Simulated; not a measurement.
A set of 12 reactions (group exchange), with CCSD(T)/CBS values in kJ/mol:

```
                                                                                          reaction      ΔE
                                           `BN([SiH3])CC` + `ClC1C=C1` → `[SiH3]C1=CC1Cl` + `BNCC`    10.4
`[GaH2][NH][SiH2][SiH2][GeH3]` + `[SiH3][SiH3]` → `[SiH3][SiH2][SiH2][SiH2][GeH3]` + `[NH2][GaH2]`    36.7
 `[SiH3][SiH2][SiH2][SiH2][SiH2][SiH3]` + GeH₄ → `[SiH3][SiH2][SiH2][GeH3]` + `[SiH3][SiH2][SiH3]`    -5.3
                                                `CCCl` + `C[CH2][AlH2]` → `C[CH]([AlH2])CCl` + CH₄    -8.2
                   `[CH3][In]([NH2])[SiH2][TeH]` + `CBr` → `[CH3][In]([NH2])[Br]` + `C[SiH2][TeH]`  -169.0
                                        `[OH][GeH2][I]` + `C=C(Cl)I` → `[I][GeH2][I]` + `C=C(O)Cl`   -42.5
                                            `[F][GeH2][SH]` + `C[SiH3]` → `C[SiH2][GeH2][F]` + H₂S    38.9
                                      `C[S][Sn][S]C` + `CCCC(C)CC` → `CCCCC(C)CC` + `C[S][Sn][SH]`   -34.5
                                     `O[Si](F)(F)F` + `O[SiH2]CBr` → `O[SiH2]C[Si](O)(F)F` + `FBr`   308.5
                                 `FC(F)O[SiH3]` + `C[SiH2]N(C)C` → `C[SiH2]N(C)[SiH3]` + `COC(F)F`    49.7
                                   `F[SiH]([SiH3])OC=S` + `C=CC` → `C=C(C)C=S` + `O[SiH](F)[SiH3]`   -55.0
                                                   `FCO[SiH2]BCl` + `OCO` → `OCBCl` + `O[SiH2]OCF`  -183.0
```

Gas-phase electronic energies from the program, PBE0-D4/def2-TZVP geometries. CBS: MP2 limit from def2 TZ/QZ plus the TZ coupled-cluster correction, frozen cores. This one scheme is used for every species. Functionals use def2-TZVPP. def2 core potentials past Kr. For Br, Ga, Ge, I, In, Sn, Te outer-core shells are correlated without core-valence functions, which leaves a few kJ/mol of doubt a bond. Scalar relativity is left out up to krypton. One conformer a species, not always the lowest.

(1) Give the mean, mean absolute and largest difference (level minus CCSD(T)/CBS, kJ/mol) for: PBE-D4, r2SCAN-D4, ωB97X-V, ωB97M-V, B2PLYP, PBE, PBE0, SCS-MP2/def2-TZVPP, CCSD/def2-TZVPP, CCSD(T)/def2-TZVPP, MP2/def2-QZVPP, SCS-MP2/def2-QZVPP, HF/CBS(def2), CCSD/CBS(def2). (Best estimate.)

The largest T1 diagnostic in the set is 0.016, for `F[SiH]([SiH3])OC=S` (customary mark 0.02).

CCSD(T)/CBS is a level of theory with its own doubt, and the functionals carry their triple-zeta basis error, so these figures describe this set and don't rank the functionals.

Results:

(1) The program gave:
| level | mean | mean absolute | largest |
| --- | --- | --- | --- |
| PBE-D4 | -3.0 | 12.1 | -39.9 |
| r2SCAN-D4 | -2.2 | 4.4 | -13.9 |
| ωB97X-V | -1.3 | 5.4 | -20.3 |
| ωB97M-V | -1.8 | 4.4 | -19.3 |
| B2PLYP | -0.5 | 3.8 | -8.2 |
| PBE | -3.4 | 11.9 | -34.2 |
| PBE0 | -3.2 | 7.9 | -20.8 |
| SCS-MP2/def2-TZVPP | 2.0 | 3.6 | 8.8 |
| CCSD/def2-TZVPP | 0.8 | 2.5 | -4.6 |
| CCSD(T)/def2-TZVPP | 1.0 | 1.9 | 4.6 |
| MP2/def2-QZVPP | 0.7 | 5.0 | 13.7 |
| SCS-MP2/def2-QZVPP | 1.5 | 3.9 | 7.4 |
| HF/CBS(def2) | 0.7 | 12.8 | 28.6 |
| CCSD/CBS(def2) | -0.2 | 2.2 | 5.7 |

Wall times of runs on species here (2 to 26 atoms): PBE-D4/def2-TZVPP single point (48 runs), 0.2 to 9.6 s each on 2 to 8 threads, plus one NVIDIA H100 GPU for 10 of the runs; r2SCAN-D4/def2-TZVPP single point (48 runs), 0.45 to 18 s each on 2 to 8 threads, plus one NVIDIA H100 GPU for 10 of the runs; wB97X-V/def2-TZVPP single point (48 runs), 0.45 to 25 s each on 2 to 8 threads, plus one NVIDIA H100 GPU for 10 of the runs; CCSD(T)/def2-QZVPP single point (7 runs), 3.1 to 34 s each on 2 to 4 threads, plus one NVIDIA H100 GPU for 3 of the runs; PBE0-D4/def2-TZVP relaxation (48 runs), 0.6 s to 7.6 min each on 2 to 8 threads, plus one NVIDIA H100 GPU for 12 of the runs; PBE0-D4/def2-TZVP vibrational analysis (37 runs), 1.7 s to 7.2 min each on 2 to 8 threads, plus one NVIDIA H100 GPU for 6 of the runs. They ran on various AMD EPYC, Arm Neoverse and Intel Xeon processors (where recorded). Some hosts and some GPUs were shared with other jobs. The program was a development build.
